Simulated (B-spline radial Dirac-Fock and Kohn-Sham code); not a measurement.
Model: ΔSCF Dirac-Fock with Breit, self-energy and vacuum polarisation, finite nucleus, configuration average. Program: a radial B-spline solver. Correlation and solid-state effects are left out.

**Question.** Identify the element and charge state from the binding energies below (tabulated ground configuration; the least bound level is included).

```
level  binding energy (eV)
   1s              21422.3
   2s               3416.1
2p1/2               3164.0
2p3/2               3047.1
   3s                896.3
3p3/2                778.2
3d5/2                604.1
```

**Answer.** Tc¹⁵⁺: Z = 43 with 28 electrons, [Ar] 3d10. The hydrogen-like estimate √(E/Ry) = 39.7 for the K level lies 3.3 below Z (screening lowers it, relativity raises it); the outermost level, at 604.1 eV, fixes the charge.

**Question.** Identify the element and charge state from the binding energies below (tabulated ground configuration; the least bound level is included).

```
level  binding energy (eV)
    K             164352.4
   L3              27003.9
   M2              11513.1
   M5               8657.1
   N1               5481.9
   N2               5266.5
 N4,5               4281.7
```

**Answer.** Db⁶²⁺: Z = 105 with 43 electrons, [Kr] 4d7. The hydrogen-like estimate √(E/Ry) = 109.9 for the K level lies 4.9 above Z (screening lowers it, relativity raises it); the outermost level, at 4281.7 eV, fixes the charge.

**Question.** An atom or ion in its tabulated ground configuration has these computed binding energies (the last is its least bound level). Which is it?

| level | binding energy (eV) |
| --- | --- |
| 1s | 18945.2 |
| 2s | 3468.8 |
| 2p1/2 | 3244.3 |
| 2p3/2 | 3158.5 |
| 3s | 1196.4 |
| 3p1/2 | 1109.7 |
| 3p3/2 | 1091.2 |

**Answer.** Zr²²⁺: Z = 40 with 18 electrons, [Ne] 3s2 3p6. The hydrogen-like estimate √(E/Ry) = 37.3 for the K level lies 2.7 below Z; the outermost level, at 1091.2 eV, fixes the charge.
